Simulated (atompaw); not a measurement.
# u(r) = r·R(r): atom against pseudo-atom (protactinium (Pa))

Columns: radius, all-electron u(r) and pseudo u(r) of the 5d shell (level -96.01 eV) of protactinium in the configuration [Xe] 4f14 5d10 5f2 6s2 6p6 6d1 7s1.5 7p0; LDA (PW92), scalar-relativistic, PAW (atompaw) scheme, atompaw 4.2.0.5.

```csv
r (bohr),all-electron,pseudo
0.115,0.3770,0.0092
0.231,-0.5691,0.0699
0.346,-0.5089,0.2110
0.462,0.1683,0.4306
0.577,0.7783,0.6853
0.692,1.1212,0.9161
0.808,1.2242,1.0651
0.923,1.1714,1.0967
1.038,1.0400,1.0205
1.154,0.8790,0.8774
1.269,0.7206,0.7206
1.385,0.5765,0.5765
1.500,0.4545,0.4545
1.615,0.3540,0.3540
1.731,0.2725,0.2725
1.846,0.2088,0.2088
1.962,0.1586,0.1586
2.077,0.1202,0.1202
2.192,0.0908,0.0908
2.308,0.0682,0.0682
2.423,0.0512,0.0512
2.538,0.0384,0.0384
2.654,0.0287,0.0287
2.769,0.0214,0.0214
2.885,0.0159,0.0159
3.000,0.0119,0.0119
```

Question: How many radial nodes do the two functions have?

Answer: The all-electron 5d function has n − l − 1 = 2; the pseudo-wave has 0, since the states of the same l below it are removed with the core.

Question: At about which radius was the pseudo-wave matched?

Answer: 1.30 bohr, where the columns begin to agree (steps of 0.12 bohr).

Question: Where does each function peak?

Answer: Outermost all-electron maximum near 0.81 bohr, pseudo maximum near 0.92 bohr (to the table’s step).

Question: Is the pseudo-wave norm-conserving?

Answer: No, it belongs to a PAW set: the norm inside the radius is not constrained, and the difference is carried by the augmentation charge.

Time and hardware: the atompaw run behind this took 12 s of wall time on one thread (processor not recorded).
